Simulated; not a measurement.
Reactions of `C[O][AlH][SiH2][SiH3]`.

Gas-phase electronic energies from the program, PBE0-D4/def2-TZVP geometries. CCSD(T)/CBS adds triple-zeta CCSD(T) − MP2 to the extrapolated MP2 energy (def2 sets, frozen cores). This one scheme is used for every species. For Se outer-core shells are correlated without core-valence functions, which leaves a few kJ/mol of doubt a bond. Scalar relativity is left out up to krypton. Each species was taken in one conformer, which may not be the lowest.

Problem. Order these by ΔE at CCSD(T)/CBS, lowest first. (An estimate is asked.)
A. `C[O][AlH][SiH2][SiH3]` + `OBF` → `FBO[SiH2][SiH3]` + `C[O][AlH2]`
B. `C[O][AlH][SiH2][SiH3]` + H–F → `C[O][AlH][F]` + disilane
C. `C[O][AlH][SiH2][SiH3]` + `[SiH3]S` → `C[O][AlH][S][SiH3]` + disilane
D. `C[O][AlH][SiH2][SiH3]` + `B[SeH]` → `B[Se][SiH2][SiH3]` + `C[O][AlH2]`
E. `C[O][AlH][SiH2][SiH3]` + CH₃OH → `C[O][AlH][O]C` + disilane

Solution. B (-1.81 eV), E (-1.24 eV), C (-1.13 eV), A (-0.63 eV), D (-0.44 eV).

Largest T1 diagnostic: 0.014, for `C[O][AlH][SiH2][SiH3]`.

Wall times of runs on species here (2 to 14 atoms): PBE0-D4/def2-TZVP relaxation (13 runs), 0.76 s to 3.4 min each; PBE0-D4/def2-TZVP vibrational analysis (10 runs), 1.2 s to 2.5 min each. They ran on 2 to 4 threads of various Arm Neoverse and Intel Xeon processors (where recorded). Some hosts were shared, and the program was a development build.
